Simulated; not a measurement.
Input and output for GaMe3 (C3H9Ga).

```yaml
crystal:
  periodic: [false, false, false]
  atoms:
    - {symbol: C, position_ang: [1.974391, -0.021557, -0.014980]}
    - {symbol: C, position_ang: [-0.969822, 1.721135, -0.005353]}
    - {symbol: C, position_ang: [-1.004811, -1.699686, 0.011223]}
    - {symbol: Ga, position_ang: [-0.000370, 0.000501, -0.008031]}
    - {symbol: H, position_ang: [2.397382, -1.035718, -0.063495]}
    - {symbol: H, position_ang: [2.359041, 0.468713, 0.895270]}
    - {symbol: H, position_ang: [2.361373, 0.558784, -0.868949]}
    - {symbol: H, position_ang: [-1.567528, 1.814309, 0.917172]}
    - {symbol: H, position_ang: [-1.683724, 1.761532, -0.844701]}
    - {symbol: H, position_ang: [-0.304074, 2.594050, -0.072372]}
    - {symbol: H, position_ang: [-2.095197, -1.559459, -0.020899]}
    - {symbol: H, position_ang: [-0.757417, -2.273861, 0.920033]}
    - {symbol: H, position_ang: [-0.709255, -2.328733, -0.844918]}
basis:
  gaussian: {orbitals: def2-mTZVP}
hamiltonian: {xc: {name: SPW92}}
```

```sh
$ dft run in.yaml --threads 2 --pin off --events-out ev --progress --plain --max-ram 4352MiB
```

It prints (some lines left out):

```
Functional definition: SPW92
1323 factors; their error is unknown
mean field evaluation 1: about -55494.9813 eV, gradient 1.2e2 eV
mean field evaluation 2: about -55456.9599 eV, gradient 1.6e2 eV
mean field evaluation 4: about -55522.6199 eV, gradient 1.3e1 eV
mean field evaluation 8: about -55522.8619 eV, gradient 5.0e-2 eV
mean field evaluation 16: about -55522.7804 eV, gradient 1.2e-4 eV
mean field -55522.78044915 eV, -2040.4245468141 hartree, gradient 2.3e-5 eV, S^2 0.000000; 0 other end points of the search recorded, 0 dependent functions left out
reference -55522.78049452 eV, -2040.4245484814 hartree; 29, 29 occupied and 91, 91 virtual orbitals, 1323 factors
Total energy: -55522.78049452 eV, -2040.4245484814 hartree
```

Run time 0.85 s (2 threads of Intel Xeon Platinum 8488C on a shared host).
